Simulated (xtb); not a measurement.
(methylsilylamino)silylmethane (C2H11NSi2), SMILES C[SiH2]N[SiH2]C. All values are semi-empirical tight-binding results from xtb (GFN2-xTB unless named), good for trends rather than for accurate numbers. Geometry optimised at GFN2-xTB. One conformer was computed; it need not be the lowest.

Optimised geometry:

Bond lengths (Å): Si1–C2 1.895, Si1–N3 1.731, Si1–H6 1.468, Si1–H7 1.469, C2–H8 1.085, C2–H9 1.086, C2–H10 1.086, N3–Si4 1.731, N3–H11 1.007, Si4–C5 1.895, Si4–H12 1.469, Si4–H13 1.467, C5–H14 1.085, C5–H15 1.086, C5–H16 1.086. Angles (°): C2–Si1–N3 107.1, C2–Si1–H6 111.0, C2–Si1–H7 110.6, N3–Si1–H6 108.9, N3–Si1–H7 109.9, H6–Si1–H7 109.3, Si1–C2–H8 110.5, Si1–C2–H9 111.8, Si1–C2–H10 111.7, H8–C2–H9 107.5, H8–C2–H10 107.5, H9–C2–H10 107.7, Si1–N3–Si4 128.1, Si1–N3–H11 115.9, Si4–N3–H11 115.9, N3–Si4–C5 107.1, N3–Si4–H12 109.9, N3–Si4–H13 108.9, C5–Si4–H12 110.6, C5–Si4–H13 111.0, H12–Si4–H13 109.3, Si4–C5–H14 110.5, Si4–C5–H15 111.7, Si4–C5–H16 111.7, H14–C5–H15 107.5, H14–C5–H16 107.5, H15–C5–H16 107.7.

```
Property                                          Value
----------------------------------------  -------------
point group as xtb finds it                          Cs
orbital gap                                     5.44 eV
dipole moment                                    1.01 D
zero-point energy                         76.0 kcal/mol
G − E(el) at 298.15 K (modified RRHO)     54.1 kcal/mol
static polarisability (D4 model)             92.8 bohr³
solvation energy, GFN2-xTB/ALPB(water)    -0.1 kcal/mol
solvation energy, GFN2-xTB/ALPB(acetone)  -5.3 kcal/mol
```

Computed atomic charges and the Wiberg bond orders between heavy atoms:
charges (e) Si1 0.48, C2 -0.20, N3 -0.44, Si4 0.48, C5 -0.20, H6 -0.10, H7 -0.10, H8 0.01, H9 0.02, H10 0.02, H11 0.16, H12 -0.10, H13 -0.10, H14 0.01, H15 0.02, H16 0.02. Bond orders Si1–C2 0.90, Si1–N3 1.07, N3–Si4 1.07, Si4–C5 0.90.
